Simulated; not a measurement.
`B[SiH2][CH2][GeH3]` + H–F → `F[SiH2][CH2][GeH3]` + BH₃  (cleavage of the Si–B bond)

Computed with an electronic-structure code on PBE0-D4/def2-TZVP structures; ΔE is electronic, products minus reactants. CCSD(T)/CBS is the MP2 limit (def2-TZVPP, def2-QZVPP) plus CCSD(T) − MP2 in def2-TZVPP, frozen cores. This one scheme is used for every species. Functionals use def2-TZVPP. For Ge outer-core shells are correlated without core-valence functions, which leaves a few kJ/mol of doubt a bond. Scalar relativity is left out up to krypton. One conformer a species, not always the lowest.

CCSD(T)/CBS gives -155.9 kJ/mol.

Problem. Another level gave -136.2 kJ/mol. Which?
A. ωB97M-V/def2-TZVPP
B. PBE0/def2-TZVPP
C. r2SCAN/def2-TZVPP
D. PBE-D4/def2-TZVPP

Solution. D. PBE-D4 -136.2, PBE0 -145.3, ωB97M-V -162.6, r2SCAN -157.6 kJ/mol.

Largest T1 diagnostic among the species: 0.011.

The D4 term adds +5.2 kJ/mol with B3LYP and +3.0 kJ/mol with PBE0; it sums over pairs of atoms, weighted by their polarisabilities, and B3LYP, whose exchange is more repulsive, gets the larger term. In def2-TZVPP, CCSD(T) changes the Hartree–Fock value by +31.4 kJ/mol (the triples alone add +3.6 kJ/mol) and MP2 changes it by +24.4 kJ/mol.

B3LYP here is the variant with VWN-RPA as its local correlation; programs differ in this.

CCSD(T)/CBS has its own doubt, a few kJ/mol and more with outer-core shells, so smaller differences from it don't rank the levels.

Wall times of runs on species here (2 to 13 atoms): B97M-V/def2-TZVPP single point (3 runs), 0.45 to 7 s each; CCSD(T)/def2-TZVPP single point (4 runs), 0.25 s to 5 min each. They ran on 2 to 4 threads of Arm Neoverse V1 (where recorded). Some hosts were shared, and the program was a development build.
